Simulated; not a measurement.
Species: [Ag(NH3)(CH3)] (charge 0, multiplicity 1).

### Question
Give a relaxed geometry from r2SCAN-D4/def2-SVP run with an electronic-structure code.

### Answer
This is not unique; one that fits is the end point of this relaxation (other conformers can exist).
Cartesian coordinates (Å) in one orientation:
```xyz
9

Ag     0.015    -0.002    -0.007
N     -1.984     0.273     0.881
H     -2.608     0.794     0.263
H     -1.942     0.787     1.763
H     -2.439    -0.620     1.079
C      1.875    -0.258    -0.833
H      2.085     0.532    -1.574
H      1.946    -1.234    -1.341
H      2.657    -0.217    -0.056
```
